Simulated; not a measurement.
Neutral livermorium, configuration [Rn] 5f14 6d10 7s2 7p4 (a chosen configuration; the ground configuration is not known).

All-electron calculation, scalar-relativistic Kohn-Sham, PBE, spin-polarised, spherical densities, finite nucleus; open shells are filled with parallel spins first (spin-orbit coupling, left out, can overturn this in heavy ions); Fermi nuclear charge, rms radius 6.12 fm (estimated from 0.836 A^(1/3) + 0.57 fm). Program: a radial shooting solver on a logarithmic mesh with Libxc functionals.

Energy parts (hartree):
| part | energy |
|---|---|
| total | -51645.1939 |
| kinetic | 70715.0768 |
| electron-nucleus | -139737.0391 |
| Hartree | 18107.7194 |
| exchange-correlation | -730.9510 |

Orbitals (lengths in bohr, moments of r in powers of bohr; r(max) is where P^2 peaks; r(90%) holds 90 % of the orbital's charge):
orbital,occ.,eigenvalue (hartree),<r>,r(max),r(90%)
1s up,1,-7790.744,0.009133,0.004747,0.0176
1s down,1,-7790.744,0.009133,0.004747,0.0176
2s up,1,-1615.627,0.03842,0.03187,0.0611
2s down,1,-1615.627,0.03842,0.03187,0.0611
2p up,3,-1180.226,0.03966,0.03033,0.0654
2p down,3,-1180.226,0.03966,0.03033,0.0654
3s up,1,-437.1274,0.1009,0.09304,0.149
3s down,1,-437.1270,0.1009,0.09304,0.149
3p up,3,-321.5876,0.1118,0.1030,0.168
3p down,3,-321.5873,0.1118,0.1030,0.168
3d up,5,-256.7151,0.1037,0.08572,0.160
3d down,5,-256.7148,0.1037,0.08572,0.160
4s up,1,-127.4387,0.2150,0.2066,0.308
4s down,1,-127.4382,0.2150,0.2066,0.308
4p up,3,-90.12367,0.2447,0.2347,0.352
4p down,3,-90.12315,0.2447,0.2347,0.352
4d up,5,-65.48784,0.2530,0.2379,0.372
4d down,5,-65.48731,0.2530,0.2379,0.372
4f up,7,-43.32223,0.2392,0.1998,0.363
4f down,7,-43.32173,0.2392,0.1998,0.363
5s up,1,-34.49741,0.4216,0.4100,0.592
5s down,1,-34.49645,0.4216,0.4100,0.592
5p up,3,-21.96363,0.4928,0.4750,0.696
5p down,3,-21.96276,0.4928,0.4750,0.696
5d up,5,-12.86007,0.5529,0.5212,0.794
5d down,5,-12.85897,0.5529,0.5212,0.794
6s up,1,-7.01649,0.8412,0.7997,1.18
6s down,1,-7.01397,0.8412,0.7997,1.18
5f up,7,-4.62309,0.6399,0.5658,0.954
5f down,7,-4.62158,0.6399,0.5658,0.954
6p up,3,-3.46687,1.050,0.9735,1.49
6p down,3,-3.46471,1.050,0.9737,1.48
6d up,5,-0.97143,1.410,1.215,2.07
6d down,5,-0.96303,1.400,1.214,2.05
7s up,1,-0.79942,1.965,1.742,2.82
7s down,1,-0.77243,1.947,1.731,2.79
7p up,3,-0.20767,3.020,2.505,4.50
7p down,1,-0.16738,3.076,2.491,4.64

The highest occupied level is 7p down at -4.555 eV. Summed over all electrons, <r^2> = 96.78 bohr^2, which gives a Langevin (diamagnetic) susceptibility term of -76.6 x 10^-6 cm^3/mol. The spin density at the nucleus is -126.9 e/bohr^3 (1s -4.0, 2s 2.0, 3s 1.2, 4s 0.3, 5s 1.1, 6s 1.3, 7s -128.7). The electron density at the nucleus is 5.917e+07 e/bohr^3 (large components only).

The run behind this took 0.51 s of wall time on one thread (processor not recorded).
